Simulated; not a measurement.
Reaction (redistribution): `[F][GaH][SeH]` + `[SiH3]C1=NC1` → `[SeH]C1=NC1` + `[F][GaH][SiH3]`

Gas-phase electronic energies from the program, PBE0-D4/def2-TZVP geometries. CBS: MP2 limit from def2 TZ/QZ plus the TZ coupled-cluster correction, frozen cores. Functionals use def2-TZVPP. For Ga, Se outer-core shells are correlated without core-valence functions, which leaves a few kJ/mol of doubt a bond. Scalar relativity is left out up to krypton. Each species was taken in one conformer, which may not be the lowest.

`[F][GaH][SeH]`:

```xyz
5

F     0.921   -0.360    1.990
Ga   -0.131   -0.078    0.616
Se    1.053    0.113   -1.355
H    -1.658    0.006    0.868
H    -0.185    0.320   -2.119
```

`[SiH3]C1=NC1`:

Z-matrix (Å, degrees):
```
Si
C 1 1.859
H 1 1.483 2 107.7
H 1 1.483 2 107.7 3 118.2
H 1 1.482 2 109.7 3 -120.9
N 2 1.256 1 141.4 3 121.1
C 2 1.461 1 151.9 3 -59.0
H 7 1.086 2 120.2 1 79.0
H 7 1.086 2 120.2 1 -78.9
```

`[SeH]C1=NC1`:

```xyz
7

Se   -0.385    2.097    0.400
C    -0.449    0.314   -0.119
N    -1.226   -0.480   -0.693
C     0.125   -1.004   -0.219
H     0.958    1.967    0.979
H     0.116   -1.671    0.640
H     0.861   -1.224   -0.987
```

`[F][GaH][SiH3]`:

Z-matrix (Å, degrees):
```
Si
Ga 1 2.406
H 1 1.487 2 109.6
H 1 1.487 2 109.4 3 119.3
H 1 1.487 2 111.2 3 -120.5
F 2 1.766 1 112.7 3 -56.8
H 2 1.565 1 135.0 3 123.4
```

Q: Is it downhill or uphill in electronic energy at CCSD(T)/CBS, and by how much? (Best estimate.)

A: The calculation gave: Uphill: ΔE = +127.8 kJ/mol.

Q: What do these levels give: LDA (SPW92), ωB97X-V, r2SCAN0, MP2/def2-SVP, MP2/def2-TZVPP, CCSD/CBS(def2)? (An estimate is asked.)

A: the program gave: LDA (SPW92) 104.3, ωB97X-V 122.0, r2SCAN0 124.0, MP2/def2-SVP 133.4, MP2/def2-TZVPP 128.4, CCSD/CBS(def2) 130.6 kJ/mol.

Largest T1 diagnostic among the species: 0.014.

From r2SCAN to r2SCAN0 (25 % exact exchange), in def2-TZVPP and without D4, ΔE moves by +6.4 kJ/mol. Leaving LDA and LC-ωPBE aside and taking each functional with its dispersion term where it has one, the values, not all of them listed here, spread over 26.9 kJ/mol, from revPBE-D4 to BHLYP-D4. In def2-TZVPP, CCSD(T) changes the Hartree–Fock value by −19.9 kJ/mol (the triples alone add −2.9 kJ/mol) and MP2 changes it by −16.1 kJ/mol.

Wall times of runs on species here (5 to 9 atoms): revPBE-D4/def2-TZVPP single point (4 runs), 1.1 to 2 s each; LC-wPBE/def2-TZVPP single point (4 runs), 1.7 to 2.7 s each; BHLYP-D4/def2-TZVPP single point (4 runs), 1.6 to 3.2 s each; CCSD(T)/def2-SVP single point (4 runs), 1.7 to 4.9 s each; PBE0-D4/def2-TZVP relaxation (4 runs), 11 to 25 s each; PBE0-D4/def2-TZVP vibrational analysis (4 runs), 50 s to 1.9 min each. They ran on 2 to 4 threads of Arm Neoverse V1 or Intel Xeon 6975P-C (where recorded). Some hosts were shared with other jobs. The program was a development build.
